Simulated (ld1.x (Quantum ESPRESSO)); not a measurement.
## plutonium (Pu): ultrasoft pseudisation with Wu–Cohen, scalar-relativistic reference atom.

Pu, ultrasoft, made with ld1.x (Quantum ESPRESSO) 7.5 (Wu–Cohen, scalar-relativistic). Core [Xe] 4f14, reference 5d10 5f6 6s2 6p6 6d0 7s0 7p0 (charge +2). Waves: 6s (bound): rcut 2.10, rcutus 2.60 bohr; 7s (bound, empty): rcut 2.10, rcutus 2.60 bohr; 6p (bound): rcut 2.25, rcutus 2.95 bohr; 7p (bound, empty): rcut 2.25, rcutus 2.95 bohr; 5d (bound): rcut 1.25, rcutus 1.65 bohr; 6d (bound, empty): rcut 1.25, rcutus 1.65 bohr; 5f (bound): rcut 1.45, rcutus 1.80 bohr; 5f channel at -0.35 Ry: rcut 1.45, rcutus 1.80 bohr. Local part: all-electron potential smoothed inside 2.55 bohr (lloc = -1). Core correction: Bessel-smoothed model core inside 1.10 bohr. Augmentation charge: built from norm-conserving waves at rcut, not smoothed further.

Question: Does this generation succeed?

Answer: No. ld1.x (Quantum ESPRESSO) 7.5 stopped with "chargeps: negative rho": the pseudo-density turned negative during the self-consistent test, most likely because a state had been found with a wrong node count and its wave set to zero before. Before that it printed "Warning: n=2, l=1 expected 0 nodes, found 1".

Cost: the run behind this lasted 1.1 s of wall time on one thread (processor not recorded).
